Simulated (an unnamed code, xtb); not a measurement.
# CFSi2: where a starting geometry ends

The starting geometry of this gas-phase doublet has its atoms placed at random.

```yaml
atoms:
  - { symbol: C, position_ang: [-0.1900, 0.8692, 1.3070] }
  - { symbol: F, position_ang: [-0.0852, 1.4384, -0.7752] }
  - { symbol: Si, position_ang: [1.4043, 0.0914, -0.9521] }
  - { symbol: Si, position_ang: [-1.3663, 0.7818, -0.7515] }
```

Q: Guess where an optimisation with r2SCAN-D4/def2-SVP ends from this start.

A: It ends as a structure with F2 bridging Si3 and Si4, given below by its coordinates. Distances that change by over a tenth: F2–Si4 (1.44 → 1.94 Å). Contacts that close: C1–Si3 (2.87 → 1.79 Å), C1–Si4 (2.37 → 1.79 Å).

The energy falls by 7.20 eV over 11 steps:

| step | E − E(last) (eV) |
| --- | --- |
| 1 | 7.203 |
| 2 | 4.889 |
| 3 | 2.878 |
| 4 | 1.645 |
| 5 | 0.339 |
| 7 | 0.077 |
| 8 | 0.002 |
| 9 | 0.000 |
| 10 | 0.000 |
| 11 | 0.000 |

Final geometry (Å):

```tsv
atom	x (Å)	y (Å)	z (Å)
C	-0.0720	0.3819	0.7831
F	0.0235	1.5247	-1.3248
Si	1.2591	0.3508	-0.4092
Si	-1.4478	0.9233	-0.2210
```

From the same start GFN2-xTB ends elsewhere, differing in F2–Si3 (4.64 against 1.93 Å here).

From so rough a start the end depends on the optimiser's path, so another program may land elsewhere. No frequencies were run, so the end isn't proven a minimum. Open shells are spin-unrestricted. Run with the unnamed code, 4.6 min on 1 thread of AMD EPYC (Zen 3), on a shared host.
